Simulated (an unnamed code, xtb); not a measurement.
PBE against CCSD(T) for [CCl2]+, multiplicity 2. Each level is taken at its own relaxed geometries (xtb for GFN1-xTB, GFN2-xTB; the unnamed code for the rest; where no basis is named, def2-TZVP; correlated levels with the program's default frozen cores; DFT functionals carry a dispersion term only where D3 is named; B3LYP without a tag has the VWN-RPA local term).

The structure compared is the lowest at CCSD(T) among those that both levels reach and that pass the checks made (modes over 15 cm⁻¹, clear bonding, no singlet with degenerate open orbitals and, where defined, T1 under 0.022 for singlets or 0.03 for open shells and <S²> within 0.1 of the pure value). Its geometry at CCSD(T):

```xyz
3

C      0.0000     0.0000    -0.4048
Cl     1.4745     0.0000     0.2024
Cl    -1.4745     0.0000     0.2024
```
Charge +1, spin multiplicity 2.

```csv
quantity,GFN1-xTB,GFN2-xTB,B3LYP/6-31G*,HF/6-31G*,PBE,MP2,CCSD(T)
mean Cl–C bond (Å),1.581,1.573,1.605,1.590,…,1.582,1.595
highest mode (cm⁻¹),1289,1167,1211,1273,…,1288,1229
harmonic zero-point energy (kcal/mol),3.32,3.16,3.30,3.50,…,3.47,3.32
```

### Question
Estimate the withheld PBE values from the levels shown.

### Answer

- mean Cl–C bond (Å), PBE: 1.597
- highest mode (cm⁻¹), PBE: 1213
- harmonic zero-point energy (kcal/mol), PBE: 3.26

PBE − CCSD(T): mean Cl–C bond (Å) +0.002; highest mode (cm⁻¹) -16; harmonic zero-point energy (kcal/mol) -0.07.

The ab initio and DFT runs are unrestricted. CCSD(T) started from a stationary point reached with frozen-core MP2/def2-TZVP. Only some starts were tried; other isomers or loose complexes may lie lower. Modes are matched by rank, not by symmetry. 

CCSD(T) is a level with limits of its own, so these are differences from it and not errors. Differences are taken before rounding.
Like structures have the same bonds, angles within 12° and torsions within 30°; open shells and d-metal species must also agree within 0.045 Å and 12 % in the top mode, and such a diatomic may not be both longer by over 0.015 Å and stiffer by over 3 % at one level, to screen out the grossest mismatches of electronic state.
GFN1-xTB, GFN2-xTB: This xTB method has no spin polarisation; the multiplicity only sets the occupations.
Bonds are judged by distance (1.2 times the sum of covalent radii, 1.32 for bridging hydrogen, 1.5 where pieces are held stiffly; atoms across a flat four-ring of two O, N, S or halogen bridges, and doubly bridged s-block atoms, are not joined).
